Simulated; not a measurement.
Se2+, configuration [Ar] 3d10 4s2 4p2. All-electron calculation, Dirac Kohn-Sham, PBEsol, spin-unpolarised, spherical densities, finite nucleus; open shells fill j = l - 1/2 first; Fermi nuclear charge, rms radius 4.14 fm. Program: a radial shooting solver on a logarithmic mesh with Libxc functionals.

Unscreened Slater integrals over Kohn-Sham orbitals (cm^-1). Large and small components are both included. Empty in this configuration: 4p3/2.

integral,value
"F0(4p1/2,4p1/2)",100700
"F0(4p1/2,4s1/2)",107750
"G1(4p1/2,4s1/2)",72277
"F0(4p1/2,3d5/2)",130340
"G3(4p1/2,3d5/2)",8867.1
"F0(4p1/2,3d3/2)",130420
"G1(4p1/2,3d3/2)",9716.0
"F0(4p1/2,4p3/2)",99929
"G2(4p1/2,4p3/2)",52733
"F0(4s1/2,4s1/2)",116810
"F0(4s1/2,3d5/2)",148450
"G2(4s1/2,3d5/2)",13573
"F0(4s1/2,3d3/2)",148560
"G2(4s1/2,3d3/2)",13403
"F0(4s1/2,4p3/2)",106770
"G1(4s1/2,4p3/2)",70986
"F0(3d5/2,3d5/2)",320260
"F2(3d5/2,3d5/2)",151960
"F4(3d5/2,3d5/2)",95313
"F0(3d5/2,3d3/2)",321350
"F2(3d5/2,3d3/2)",152440
"G2(3d5/2,3d3/2)",152150
"G4(3d5/2,3d3/2)",95436
"F0(3d5/2,4p3/2)",128520
"F2(3d5/2,4p3/2)",26945
"G1(3d5/2,4p3/2)",9403.8
"G3(3d5/2,4p3/2)",8531.0
"F0(3d3/2,3d3/2)",322440
"F2(3d3/2,3d3/2)",152930
"F0(3d3/2,4p3/2)",128600
"F2(3d3/2,4p3/2)",26768
"G1(3d3/2,4p3/2)",9292.1
"G3(3d3/2,4p3/2)",8440.8
"F0(4p3/2,4p3/2)",99177
"F2(4p3/2,4p3/2)",52387

Cost: the run behind this took 0.09 s on one thread (processor not recorded).
